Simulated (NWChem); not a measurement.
```
                 SMILES    formula       geometry optimised at
-  --------------------  ---------  --------------------------
A      O[Si@H](C(=C)F)F  C2H4F2OSi  B3LYP/6-31G* (spherical d)
B      Cl[Si](F)(Cl)C#C  C2HCl2FSi               PBE0/def2-SVP
C              C[SiH2]S     CH6SSi               PBE0/def2-SVP
D  O=C=[N][Al]([Cl])[F]   CAlClFNO               PBE0/def2-SVP
```

### Question
Rank by dipole moment, lowest first, as NWChem gives it at B3LYP/6-31+G*. Flexible species stand in one conformer each, which need not be the lowest.

### Answer
D (0.54 D), A (1.66 D), C (1.98 D), B (2.49 D)
